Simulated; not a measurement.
Values are calculated unless marked as measured or tabulated.
All-electron atom: Th III in [Rn] 5f1 6d1.

Code: a radial shooting solver on a logarithmic mesh with Libxc functionals. Model: Dirac Kohn-Sham, PW91, spin-unpolarised, spherical densities, finite nucleus; open shells fill j = l - 1/2 first; Fermi nuclear charge, rms radius 5.7848 fm.

Energy parts (eV):
part                       energy
total                  -721746.09
kinetic                 872762.02
electron-nucleus      -1851389.51
Hartree                 269438.52
exchange-correlation    -12557.12

Orbitals (lengths in bohr, moments of r in powers of bohr; r(max) is where P^2 peaks):
\begin{tabular}{lrrrr}
orbital & occ. & eigenvalue (eV) & <r^2> & r(max) \\ \hline
1s1/2 & 2 & -109680.7 & 0.0002787 & 0.008453 \\
2s1/2 & 2 & -20325.15 & 0.004120 & 0.05021 \\
2p1/2 & 2 & -19604.18 & 0.002849 & 0.03601 \\
2p3/2 & 4 & -16170.76 & 0.004017 & 0.04469 \\
3s1/2 & 2 & -5098.986 & 0.02664 & 0.1415 \\
3p1/2 & 2 & -4767.191 & 0.02397 & 0.1311 \\
3p3/2 & 4 & -3980.866 & 0.03012 & 0.1484 \\
3d3/2 & 4 & -3443.990 & 0.02267 & 0.1144 \\
3d5/2 & 6 & -3282.586 & 0.02432 & 0.1190 \\
4s1/2 & 2 & -1287.550 & 0.1243 & 0.3156 \\
4p1/2 & 2 & -1138.301 & 0.1243 & 0.3116 \\
4p3/2 & 4 & -935.6500 & 0.1525 & 0.3455 \\
4d3/2 & 4 & -694.7595 & 0.1530 & 0.3337 \\
4d5/2 & 6 & -657.2683 & 0.1621 & 0.3436 \\
4f5/2 & 6 & -341.2822 & 0.1589 & 0.2942 \\
4f7/2 & 8 & -331.7262 & 0.1635 & 0.2985 \\
5s1/2 & 2 & -289.6948 & 0.5457 & 0.6611 \\
5p1/2 & 2 & -232.7800 & 0.5973 & 0.6821 \\
5p3/2 & 4 & -186.4210 & 0.7343 & 0.7540 \\
5d3/2 & 4 & -102.9376 & 0.9557 & 0.8225 \\
5d5/2 & 6 & -96.1539 & 1.017 & 0.8466 \\
5f5/2 & 1 & -13.7867 & 3.361 & 1.164 \\
5f7/2 & 0 & -13.1906 & 3.573 & 1.189 \\
6s1/2 & 2 & -55.5038 & 2.699 & 1.425 \\
6p1/2 & 2 & -39.4256 & 3.404 & 1.562 \\
6p3/2 & 4 & -31.9155 & 4.335 & 1.755 \\
6d3/2 & 1 & -14.0248 & 9.150 & 2.364 \\
6d5/2 & 0 & -13.4319 & 9.842 & 2.451 \\
\end{tabular}

The highest occupied level is 5f5/2 at -13.787 eV. The density falls to 0.001 e/bohr^3 at r = 4.12 bohr. For comparison, the ionisation energy in NIST's Atomic Spectra Database is 18.32 eV (semi-empirical). In exact Kohn-Sham theory the highest level is minus the ionisation energy, but local and semilocal functionals leave it too shallow, through self-interaction and a potential that decays too fast; potentials with the right tail come closer. Summed over all electrons, <r^2> = 62.65 bohr^2, which gives a Langevin (diamagnetic) susceptibility term of -49.6 x 10^-6 cm^3/mol.

Beside tabulated values, note that spin-unpolarised runs miss the spin-polarisation part of the exchange energy of open shells.

The run behind this needed 0.18 s of wall time on one thread (processor not recorded).
